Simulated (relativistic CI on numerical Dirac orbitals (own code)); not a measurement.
Inner-shell lines of Th⁶⁴⁺

Calculated at this level of theory: Dirac-Coulomb-Breit CI, separate exchange-only KLI orbitals for each configuration, model QED, unscaled Slater integrals (own radial code, finite nucleus).

Configurations in the expansion (outside the closed core 2s2 2p6 3s2 3p6): 1s2 3d8, 1s 3d8 4p. Levels of other configurations are missing.

The table holds the strongest lines. The upper levels have an inner-shell vacancy. Auger decay, open to those above the ionisation limit, is not computed, and radiative decays to configurations outside the model are missing too. Absolute energies can be off by a few tenths of a per cent, so close lines can change order. LS names give the leading component, which can be well under half, for lower levels too. Brackets number the levels in order of energy.

```tsv
λ (Å)	Upper	Lower	A (s⁻¹)	gA (s⁻¹)
0.113223	1s 3d8 4p 3G°_5 [10]	1s2 3d8 3F_4 [1]	1.63e+15	1.79e+16
0.113216	1s 3d8 4p 3H°_5 [27]	1s2 3d8 1G_4 [6]	1.65e+15	1.81e+16
0.113215	1s 3d8 4p 5G°_4 [20]	1s2 3d8 3F_3 [4]	1.61e+15	1.45e+16
0.11321	1s 3d8 4p 3F°_4 [29]	1s2 3d8 1G_4 [6]	1.38e+15	1.24e+16
0.112894	1s 3d8 4p 3G°_5 [40]	1s2 3d8 3F_4 [1]	3.52e+15	3.87e+16
0.112892	1s 3d8 4p 3P°_2 [49]	1s2 3d8 1D_2 [2]	2.83e+15	1.42e+16
0.11289	1s 3d8 4p 3D°_3 [42]	1s2 3d8 3F_4 [1]	2.10e+15	1.47e+16
0.11289	1s 3d8 4p 3F°_4 [43]	1s2 3d8 3F_4 [1]	2.80e+15	2.52e+16
0.11289	1s 3d8 4p 3D°_3 [50]	1s2 3d8 1D_2 [2]	3.00e+15	2.10e+16
0.112889	1s 3d8 4p 3F°_3 [76]	1s2 3d8 1G_4 [6]	1.83e+15	1.28e+16
0.112884	1s 3d8 4p 3P°_2 [73]	1s2 3d8 3P_2 [5]	2.74e+15	1.37e+16
0.112884	1s 3d8 4p 3D°_2 [64]	1s2 3d8 3F_3 [4]	2.84e+15	1.42e+16
0.112884	1s 3d8 4p 3D°_3 [74]	1s2 3d8 3P_2 [5]	1.88e+15	1.32e+16
0.112884	1s 3d8 4p 1H°_5 [83]	1s2 3d8 1G_4 [6]	3.53e+15	3.88e+16
0.112883	1s 3d8 4p 3G°_4 [66]	1s2 3d8 3F_3 [4]	2.97e+15	2.67e+16
0.112882	1s 3d8 4p 3F°_3 [67]	1s2 3d8 3F_3 [4]	2.37e+15	1.66e+16
0.112881	1s 3d8 4p 3D°_2 [87]	1s2 3d8 3P_1 [7]	2.67e+15	1.34e+16
0.112876	1s 3d8 4p 1G°_4 [89]	1s2 3d8 1G_4 [6]	2.52e+15	2.27e+16
0.112873	1s 3d8 4p 3F°_2 [96]	1s2 3d8 3F_2 [8]	2.54e+15	1.27e+16
0.112871	1s 3d8 4p 3G°_3 [97]	1s2 3d8 3F_2 [8]	3.08e+15	2.16e+16
```

The calculation behind this took 0.23 s of wall time on one thread (processor not recorded).
